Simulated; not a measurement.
CH₃F₂ISn, SMILES `[CH3][Sn]([F])([F])[I]`. The species carries charge 0 and has multiplicity 1. Correlated methods include outer-core shells of I, Sn, which these sets cover unevenly. Sn, I takes the def2 core potential.

Cartesian coordinates in Å:
```
C 0.494 -1.138 0.145
Sn -0.292 0.809 -0.081
F -0.191 1.738 1.583
F 0.859 1.839 -1.201
I -2.750 1.117 -0.997
H -0.133 -1.692 0.842
H 1.506 -1.044 0.537
H 0.506 -1.628 -0.827
```

Q: Give the diagnostics of a CCSD(T)/def2-TZVPP run (frozen core, the Gaussian-basis code of the program). (Estimate.)

A: The calculation gave: T1 = 0.0122, largest single amplitude 0.036, largest double 0.046, (T) share of the correlation energy 2.8 %, 9 CCSD cycles. The RHF solution is stable towards an unrestricted one. T1 lies under the customary mark of 0.02 for closed shells.
